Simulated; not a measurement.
Results of a calculation; reference values are marked as such.
Dispersion coefficients C6 (hartree bohr^6) between ground-configuration atoms and ions, from the Casimir-Polder integral (3/pi) of alpha_A(iw) alpha_B(iw). Level of theory: non-relativistic Kohn-Sham, LB94 model potential, spin-polarised, spherical densities, point nucleus; open shells are filled with parallel spins first (spin-orbit coupling, left out, can overturn this in heavy ions) (a radial shooting solver on a logarithmic mesh with Libxc functionals). Response by self-consistent Sternheimer equations with the Hartree and adiabatic LDA kernel. For heavy and open-shell atoms this level of theory can miss by tens of per cent.

C6       Bh   Re3+    P2+
Bh     1120
Re3+  161.1  35.99
P2+   175.5  31.18  31.50

Static polarisabilities (bohr^3): Bh ([Rn] 5f14 6d5 7s2) 86.94, Re3+ ([Xe] 4f14 5d4) 6.587, P2+ ([Ne] 3s2 3p1) 8.927. The combination rule 2 Ca Cb / ((alpha_b/alpha_a) Ca + (alpha_a/alpha_b) Cb) gives 167.3 for P2+-Bh, against 175.5 from the integral.

Cost: 3 timed runs behind this took 0.38 to 5 s of wall time each, on one thread (processor not recorded).
